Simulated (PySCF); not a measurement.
Substituent effects on chemical shifts

Parent skeleton `[CH3:1][S:2][SiH:3]([NH2:4])[SiH3:5]`; one hydrogen on atom 4 is replaced by X. Hydrogens on one atom are averaged.

- shieldings: GIAO PBE0/pcSseg-1
- structure optimised with GFN2-xTB
- code: PySCF
- relativity neglected, equivalent nuclei averaged, one computed conformer, gas phase

Shifts are taken against calculated references (same method and geometry level): ¹³C and ²⁹Si and ¹H vs TMS; CS2 for ³³S; ¹⁵N against NH3.

Known members:
| X | C1 | S2 | Si3 | N4 | Si5 | H(C1) | H(Si3) | H(Si5) |
| --- | --- | --- | --- | --- | --- | --- | --- | --- |
| C2H5 | 11.3 | -211.9 | -10.4 | 30.6 | -127.3 | 1.97 | 6.07 | 3.36 |
| allyl | 11.6 | -212.7 | -7.1 | 32.6 | -126.8 | 1.97 | 6.01 | 3.40 |
| CH3 | 13.5 | -148.3 | -10.2 | 26.1 | -120.3 | 2.11 | 5.56 | 3.55 |

Four more derivatives gave (δ, ppm):
| compound | C1 | S2 | Si3 | N4 | Si5 | H(C1) | H(Si3) | H(Si5) |
| --- | --- | --- | --- | --- | --- | --- | --- | --- |
| 1 | 11.5 | -209.7 | -12.0 | 56.3 | -127.0 | 1.96 | 6.02 | 3.34 |
| 2 | 11.6 | -211.9 | -6.4 | 31.1 | -124.7 | 1.99 | 5.98 | 3.43 |
| 3 | 13.5 | -151.1 | -15.2 | 65.2 | -120.6 | 2.12 | 5.70 | 3.51 |
| 4 | 11.2 | -213.1 | -8.9 | 27.2 | -126.0 | 1.97 | 6.07 | 3.41 |

**Question.** Their substituents are cBu, cPr, iPr, nPr. Which is which?

**Answer.** 1: X = cBu (CS[Si@@H]([SiH3])NC1CCC1); 2: X = cPr (CS[Si@@H]([SiH3])NC1CC1); 3: X = iPr (CS[Si@@H]([SiH3])NC(C)C); 4: X = nPr (CCCN[Si@H]([SiH3])SC).

Experimental scales use liquid or dissolved standards, which lie at an offset from isolated NH3 (liquid NH3: subtract about 20 ppm).

Cost: 7 timed runs behind this (PBE0/pcSseg-1 NMR shielding; inputs of 17 to 24 atoms) needed 61 s to 2.4 min of wall time each (median 87 s), on one thread of Arm Neoverse N1. The hosts were shared, so the times are rough.
